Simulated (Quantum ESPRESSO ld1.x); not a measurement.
Input (ld1.x (Quantum ESPRESSO 7.5)):

```
 &input
    zed=86.0,
    iswitch=1,
    rel=1,
    lsd=1,
    dft='PW',
    config='[Kr] 4d10 5s2 5p2 6s0 4f0 5d0',
    verbosity='high',
    prefix='ld1',
    max_out_wfc=37,
    file_charge='ld1.rho',
 /
```

Command: `OMP_NUM_THREADS=1 ld1.x < ld1.in > ld1.out`

Output:

```
     Program LD1 v.7.5 starts

     --------------------------- All-electron run ----------------------------

     scalar relativistic calculation

     atomic number is 86.00
     dft =PW   lsd =1 sic =0 latt =0  beta=0.20 tr2=1.0E-14
     Exchange-correlation= PW
                           (   1   4   0   0   0   0   0)
     mesh =2133 r(mesh) =  99.64887 a.u. xmin = -8.00 dx = 0.00800
     1 Ry =  13.60569312 eV, c = 137.03599908

     n l     nl                  e(Ry)          e(Ha)          e(eV)
     1 0     1S 1( 1.00)   -7354.396812475   -3677.198406237-100061.6661353
     2 0     2S 1( 1.00)   -1429.718183924    -714.859091962 -19452.3068628
     2 1     2P 1( 3.00)   -1228.953721769    -614.476860884 -16720.7672008
     3 0     3S 1( 1.00)    -433.791724835    -216.895862417  -5902.0370874
     3 1     3P 1( 3.00)    -376.910577437    -188.455288718  -5128.1296514
     4 0     4S 1( 1.00)    -176.360984624     -88.180492312  -2399.5134357
     4 1     4P 1( 3.00)    -156.240678815     -78.120339408  -2125.7627293
     3 2     3D 1( 5.00)    -322.980192915    -161.490096457  -4394.3693896
     4 2     4D 1( 5.00)    -135.257532512     -67.628766256  -1840.2724799
     5 0     5S 1( 1.00)     -92.459454987     -46.229727493  -1257.9749709
     5 1     5P 1( 2.00)     -84.093594302     -42.046797151  -1144.1516377
     6 0     6S 1( 0.00)     -57.063560807     -28.531780404   -776.3892968
     4 3     4F 1( 0.00)    -114.570121277     -57.285060639  -1558.8059112
     5 2     5D 1( 0.00)     -74.894878270     -37.447439135  -1018.9967302
     1 0     1S 2( 1.00)   -7354.330204128   -3677.165102064-100060.7598825
     2 0     2S 2( 1.00)   -1429.679139848    -714.839569924 -19451.7756411
     2 1     2P 2( 3.00)   -1228.900880028    -614.450440014 -16720.0482522
     3 0     3S 2( 1.00)    -433.742610780    -216.871305390  -5901.3688566
     3 1     3P 2( 3.00)    -376.857010025    -188.428505013  -5127.4008297
     4 0     4S 2( 1.00)    -176.272635175     -88.136317587  -2398.3113802
     4 1     4P 2( 3.00)    -156.143916392     -78.071958196  -2124.4462095
     3 2     3D 2( 5.00)    -322.930379463    -161.465189732  -4393.6916431
     4 2     4D 2( 5.00)    -135.154026031     -67.577013016  -1838.8642025
     5 0     5S 2( 1.00)     -92.059935576     -46.029967788  -1252.5392324
     5 1     5P 2( 0.00)     -83.677817182     -41.838908591  -1138.4947018
     6 0     6S 2( 0.00)     -56.831301668     -28.415650834   -773.2292503
     4 3     4F 2( 0.00)    -114.472020318     -57.236010159  -1557.4711796
     5 2     5D 2( 0.00)     -74.481555487     -37.240777743  -1013.3731873

     final scf error:  6.4E-15 reached in  21 iterations

     Etot =  -45555.321817 Ry,  -22777.660909 Ha, -619811.728767 eV
     Total magnetization:    2.00 Bohr mag.

     Ekin =   52518.913288 Ry,   26259.456644 Ha,  714556.217351 eV
     Encl = -108873.263179 Ry,  -54436.631589 Ha,-1481296.208112 eV
     Eh   =   11486.905940 Ry,    5743.452970 Ha,  156287.317156 eV
     Exc  =    -687.877867 Ry,    -343.938933 Ha,   -9359.055162 eV

     normalization and overlap integrals

     s(1S/1S) =  1.000000  <r> =   0.0150  <r2> =    0.0003  r(max) =   0.0091
     s(1S/2S) = -0.045797
     s(1S/3S) = -0.020172
     s(1S/4S) = -0.010831
     s(1S/5S) = -0.006559
     s(1S/6S) = -0.004564
     s(2S/2S) =  1.000000  <r> =   0.0633  <r2> =    0.0048  r(max) =   0.0536
     s(2S/3S) = -0.013127
     s(2S/4S) = -0.006694
     s(2S/5S) = -0.003994
     s(2S/6S) = -0.002762
     s(2P/2P) =  1.000000  <r> =   0.0580  <r2> =    0.0041  r(max) =   0.0449
     s(2P/3P) = -0.010091
     s(2P/4P) = -0.004983
     s(2P/5P) = -0.002974
     s(3S/3S) =  1.000000  <r> =   0.1625  <r2> =    0.0302  r(max) =   0.1504
     s(3S/4S) = -0.004948
     s(3S/5S) = -0.002807
     s(3S/6S) = -0.001908
     s(3P/3P) =  1.000000  <r> =   0.1650  <r2> =    0.0316  r(max) =   0.1516
     s(3P/4P) = -0.004193
     s(3P/5P) = -0.002372
     s(4S/4S) =  1.000000  <r> =   0.3370  <r2> =    0.1278  r(max) =   0.3268
     s(4S/5S) = -0.002168
     s(4S/6S) = -0.001397
     s(4P/4P) =  1.000000  <r> =   0.3537  <r2> =    0.1417  r(max) =   0.3429
     s(4P/5P) = -0.001904
     s(3D/3D) =  1.000000  <r> =   0.1496  <r2> =    0.0261  r(max) =   0.1241
     s(3D/4D) = -0.003160
     s(3D/5D) = -0.001726
     s(4D/4D) =  1.000000  <r> =   0.3560  <r2> =    0.1451  r(max) =   0.3402
     s(4D/5D) = -0.001583
     s(5S/5S) =  1.000000  <r> =   0.6083  <r2> =    0.4125  r(max) =   0.6149
     s(5S/6S) = -0.001134
     s(5P/5P) =  1.000000  <r> =   0.6422  <r2> =    0.4613  r(max) =   0.6503
     s(6S/6S) =  1.000000  <r> =   0.9621  <r2> =    1.0304  r(max) =   1.0097
     s(4F/4F) =  1.000000  <r> =   0.3328  <r2> =    0.1261  r(max) =   0.2830
     s(5D/5D) =  1.000000  <r> =   0.6679  <r2> =    0.5026  r(max) =   0.6768
     s(1S/1S) =  1.000000  <r> =   0.0150  <r2> =    0.0003  r(max) =   0.0091
     s(1S/2S) = -0.045796
     s(1S/3S) = -0.020172
     s(1S/4S) = -0.010833
     s(1S/5S) = -0.006575
     s(1S/6S) = -0.004543
     s(2S/2S) =  1.000000  <r> =   0.0633  <r2> =    0.0048  r(max) =   0.0536
     s(2S/3S) = -0.013127
     s(2S/4S) = -0.006694
     s(2S/5S) = -0.004003
     s(2S/6S) = -0.002749
     s(2P/2P) =  1.000000  <r> =   0.0580  <r2> =    0.0041  r(max) =   0.0449
     s(2P/3P) = -0.010091
     s(2P/4P) = -0.004984
     s(2P/5P) = -0.002978
     s(3S/3S) =  1.000000  <r> =   0.1625  <r2> =    0.0302  r(max) =   0.1504
     s(3S/4S) = -0.004948
     s(3S/5S) = -0.002814
     s(3S/6S) = -0.001899
     s(3P/3P) =  1.000000  <r> =   0.1650  <r2> =    0.0316  r(max) =   0.1516
     s(3P/4P) = -0.004195
     s(3P/5P) = -0.002375
     s(4S/4S) =  1.000000  <r> =   0.3369  <r2> =    0.1277  r(max) =   0.3268
     s(4S/5S) = -0.002173
     s(4S/6S) = -0.001391
     s(4P/4P) =  1.000000  <r> =   0.3535  <r2> =    0.1415  r(max) =   0.3429
     s(4P/5P) = -0.001907
     s(3D/3D) =  1.000000  <r> =   0.1496  <r2> =    0.0261  r(max) =   0.1241
     s(3D/4D) = -0.003162
     s(3D/5D) = -0.001726
     s(4D/4D) =  1.000000  <r> =   0.3557  <r2> =    0.1448  r(max) =   0.3402
     s(4D/5D) = -0.001584
     s(5S/5S) =  1.000000  <r> =   0.6076  <r2> =    0.4117  r(max) =   0.6149
     s(5S/6S) = -0.001132
     s(5P/5P) =  1.000000  <r> =   0.6418  <r2> =    0.4609  r(max) =   0.6503
     s(6S/6S) =  1.000000  <r> =   0.9650  <r2> =    1.0363  r(max) =   1.0097
     s(4F/4F) =  1.000000  <r> =   0.3325  <r2> =    0.1258  r(max) =   0.2830
     s(5D/5D) =  1.000000  <r> =   0.6679  <r2> =    0.5028  r(max) =   0.6768

     ------------------------ End of All-electron run ------------------------
```

Run on one thread of a shared host, so times are rough (Intel(R) Xeon(R) Processor @ 2.60GHz): 0.84 s of CPU time, 0.87 s wall, 21 iterations on 2133 mesh points.
